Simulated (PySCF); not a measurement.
Species: TaCpMe4, C9H17Ta (singlet state).
SMILES: `[CH3][Ta+]1234([CH3])([CH3])([CH3])<-[cH]5[cH]->1[cH]->2[cH-]->3[cH]->45`

The closed-shell ground state was solved at several levels (PySCF, density fitting, gas phase). Geometry: PBE0-D3(BJ)/def2-SVP; no solvent, vibrations or thermal averaging. Atoms past krypton carry effective core potentials; spin–orbit coupling is left out.

```json
{"level": "B3LYP/def2-SVPD", "basis functions": "351", "total energy (Eh)": "-409.9631", "HOMO (eV)": "-6.51", "LUMO (eV)": "-2.13", "gap (eV)": "4.38", "dipole (D)": "2.64"}
{"level": "KT2/pcSseg-1 (def2-TZVP on Ta)", "basis functions": "278", "total energy (Eh)": "-416.7155", "HOMO (eV)": "-5.61", "LUMO (eV)": "-2.95", "gap (eV)": "2.66", "dipole (D)": "2.58"}
```

(1) What might PBE0/pcSseg-1 (def2-TZVP on Ta) (278 basis functions) give for the same quantities?

(2) Over all these levels, which gives the widest orbital gap and which the narrowest?

(3) How far do the dipole and the HOMO energy spread over the levels?

Answers

(1) Total energy -409.7056 Eh, HOMO -6.73 eV, LUMO -1.86 eV, gap 4.87 eV, dipole 2.65 D.

(2) PBE0/pcSseg-1 (def2-TZVP on Ta) (global hybrid, 25 % exact exchange) has the widest, 4.87 eV, and KT2/pcSseg-1 (def2-TZVP on Ta) (GGA) the narrowest, 2.66 eV. The two share the basis. From the narrowest to the widest the HOMO moves by -1.12 eV and the LUMO by +1.09 eV.

(3) The dipole runs from 2.58 to 2.65 D (mean 2.62 D) and the HOMO from -6.73 to -5.61 eV.

Wall-clock times with 27 atoms in the input: KT2/pcSseg-1 Ta:def2-TZVP NMR shielding, 50 s; PBE0/pcSseg-1 Ta:def2-TZVP NMR shielding, 53 s; TDDFT B3LYP/def2-SVPD, 92 s. They ran on 2 threads of Intel Xeon 6975P-C. Each time covers all that its run computed. The hosts were shared with other jobs, which can slow a run.
